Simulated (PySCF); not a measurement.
Species: trans-Ag(H2O)2(CN)2, C2H4AgN2O2 (doublet state).
Bonds: Ag1–O2, Ag1–C5, Ag1–O7, Ag1–C10, C5–N6, C10–N11. Hydrogens: H3, H4 on O2; H8, H9 on O7.

Theory: PBE0-D3(BJ)/def2-SVP geometry optimisation, gas phase, def2 core potentials past Kr (PySCF 2.14.0).

**Question.** List the bond lengths and angles at this level.

**Answer.** 
```tsv
bond	length (Å)
Ag1–O2, Ag1–O7	2.281
Ag1–C5, Ag1–C10	2.052
O2–H3 and 3 like bonds	0.967
C5–N6, C10–N11	1.164
```

Bonds in one row agree within 0.01 Å and their mean is given. A selection of angles:
```tsv
angle	degrees
O2–Ag1–C5	89.8
O2–Ag1–O7	171.1
O2–Ag1–C10	90.8
C5–Ag1–C10	174.1
Ag1–O2–H3	110.0
Ag1–O2–H4	110.7
H3–O2–H4	107.1
Ag1–C5–N6	177.0
```

O2 (oxygen bonded to Ag and 2 H) is pyramidal (angles 110.7°, 110.0° and 107.1°, sum 327.9°, 0.40 Å off the plane of its three neighbours). Ag1 (silver bonded to 2 C and 2 O) is square planar (angles from 89.8° to 174.1°).

Not checked by PBE0-D3(BJ)/def2-SVP frequencies. ⟨S²⟩ = 0.753 (exact for a doublet: 0.75).

For an open-shell metal species like this, the optimisation's SCF solution wasn't tested for stability and no frequencies at its level were run, so a lower state or another shape may exist.

The PBE0-D3(BJ)/def2-SVP geometry optimisation behind this (11 atoms in its input) took 4.9 min on one thread (processor not recorded).
